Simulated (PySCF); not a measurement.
**Two-component Hartree-Fock for Lr+ (lawrencium, charge +1)**

Start: [Rn] 5f14 7s2. Calculated with PySCF 2.14 in dyall-v2z with one added diffuse shell each of s, p, d, f type (27s24p18d13f, 280 functions): generalised Hartree-Fock with the X2C-1e Hamiltonian and a Gaussian nucleus; spin-orbit coupling (SO) screened by Boettger's factors.

| spinor shell | electrons | ε, screened SO (eV) | weight of nominal j (screened SO) | rms radius, screened SO (bohr) |
| --- | --- | --- | --- | --- |
| 1s1/2 | 2 | -153900.2 | 1.000 | 0.0127 |
| 2s1/2 | 2 | -30289.4 | 1.000 | 0.0517 |
| 2p1/2 | 2 | -29310.8 | 1.000 | 0.0427 |
| 2p3/2 | 4 | -22493.3 | 1.000 | 0.0538 |
| 3s1/2 | 2 | -8015.3 | 1.000 | 0.133 |
| 3p1/2 | 2 | -7565.6 | 1.000 | 0.125 |
| 3d3/2 | 4 | -5250.1 | 1.000 | 0.127 |
| 3d5/2 | 6 | -4941.6 | 1.000 | 0.132 |
| 4s1/2 | 2 | -2227.5 | 1.000 | 0.283 |
| 4p1/2 | 2 | -2015.8 | 1.000 | 0.280 |
| 4p3/2 | 4 | -1561.6 | 1.000 | 0.321 |
| 4d3/2 | 4 | -1232.5 | 1.000 | 0.316 |
| 4d5/2 | 6 | -1151.3 | 1.000 | 0.327 |
| 4f5/2 | 6 | -715.53 | 1.000 | 0.309 |
| 4f7/2 | 8 | -692.93 | 1.000 | 0.314 |
| 5s1/2 | 2 | -545.73 | 1.000 | 0.571 |
| 5p1/2 | 2 | -454.83 | 1.000 | 0.589 |
| 5p3/2 | 4 | -335.43 | 1.000 | 0.673 |
| 5d3/2 | 4 | -201.49 | 1.000 | 0.737 |
| 5d5/2 | 6 | -182.99 | 1.000 | 0.767 |
| 6s1/2 | 2 | -91.709 | 1.000 | 1.26 |
| 6p1/2 | 2 | -61.181 | 1.000 | 1.39 |
| 6p3/2 | 4 | -40.578 | 1.000 | 1.69 |
| 5f5/2 | 6 | -30.652 | 1.000 | 1.05 |
| 5f7/2 | 8 | -27.604 | 1.000 | 1.09 |
| 7s1/2 | 2 | -13.290 | 1.000 | 3.53 |

Problem. Where does 3p3/2 lie, and what is the 3p spin-orbit splitting (screened SO)?

Solution. At -5933.6 eV, 1632.0 eV above 3p1/2.

```
   quantity   screened SO
E (hartree)  -37679.73225
        M_J             0
       ⟨J²⟩         0.000
       ⟨L²⟩         0.759
       ⟨S²⟩         0.759
```

Breit and QED terms are absent; they matter most for the inner s and p1/2 levels.

Densities and radii are taken from the X2C orbitals without a picture-change correction, which distorts them close to the nucleus.

Time and hardware: the PySCF run behind this took 49 s of wall time on 8 threads of Arm Neoverse V2. The host was shared, so the time is rough. Work shared with other runs, such as the integrals, isn't counted.
